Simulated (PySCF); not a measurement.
## Finite-field polarisability of C²⁺ (carbon, charge +2)

[He] 2s2, closed-shell 1S. Computed with PySCF 2.14 in aug-cc-pVTZ with one added diffuse shell each of s, p, d, f type (6s5p4d3f, 62 functions), with no relativity, point nucleus. Frozen: 1s2. Energy changes in a uniform field (μhartree):

```
axis  F (au)        HF       MP2      CCSD   CCSD(T)
   x  0.0067  -100.774   -95.396   -85.801   -85.801
   x  0.0134  -403.099  -381.598  -343.246  -343.246
```

**Question.** Derive α along x at CCSD(T) from the two fields.

**Answer.** With ΔE = −αF²/2 − γF⁴/24, α = −(16 ΔE(F) − ΔE(2F))/(6F²) = 3.823 bohr³.

**Question.** And the mean polarisability at each level?

**Answer.** HF 4.490, MP2 4.250, CCSD 3.823, CCSD(T) 3.823 bohr³.

The same two fields give the second hyperpolarisability, to two digits from the fit; its basis error is larger: HF 0.95, MP2 14, CCSD 43, CCSD(T) 43 au.
